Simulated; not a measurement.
Values are calculated unless marked as measured or tabulated.
Rf4+, 100 electrons, occupied as [Rn] 5f14.

Level of theory: scalar-relativistic Kohn-Sham, PBE, spin-polarised, spherical densities, finite nucleus; Fermi nuclear charge, rms radius 5.95 fm (estimated from 0.836 A^(1/3) + 0.57 fm) (a radial shooting solver on a logarithmic mesh with Libxc functionals).

Energy parts (Ry):
total: -76916.2356
kinetic: 96199.0859
electron-nucleus: -199706.4960
Hartree: 27774.2100
exchange-correlation: -1183.0356

Orbitals (lengths in bohr, moments of r in powers of bohr):
orbital  occ.  eigenvalue (Ry)      <r^2>       <r^4>
1s          2        -11589.59  0.0001812   9.865e-08
2s          2        -2279.794   0.002660  0.00001262
2p          6        -1797.122   0.002577  0.00001338
3s          2        -599.5298    0.01713   0.0004447
3p          6        -469.0854    0.01949   0.0005948
3d         10        -376.9217    0.01645   0.0004697
4s          2        -165.4502    0.07716    0.008481
4p          6        -123.0781    0.09384     0.01274
4d         10        -87.94638     0.1012     0.01556
4f         14        -53.35169    0.09404     0.01512
5s          2        -41.34154     0.3085      0.1325
5p          6        -27.58773     0.4038      0.2310
5d         10        -15.31695     0.5374      0.4313
5f         14         -4.13696      1.032       2.026
6s          2         -8.52346      1.440       2.954
6p          6         -5.25484      2.269       7.534

The highest occupied level is 5f at -56.286 eV. Summed over all electrons, <r^2> = 42.74 bohr^2, which gives a Langevin (diamagnetic) susceptibility term of -33.9 x 10^-6 cm^3/mol. The electron density at the nucleus is 1.951e+07 e/bohr^3 (large components only). For comparison, the ionisation energy in NIST's Atomic Spectra Database is 64 eV (theoretical). In exact Kohn-Sham theory the highest level is minus the ionisation energy, but local and semilocal functionals leave it too shallow, through self-interaction and a potential that decays too fast; potentials with the right tail come closer.

Beside tabulated values, note that scalar-relativistic runs lack spin-orbit coupling.

Timing: the calculation behind this needed 0.51 s (wall time) on one thread (processor not recorded).
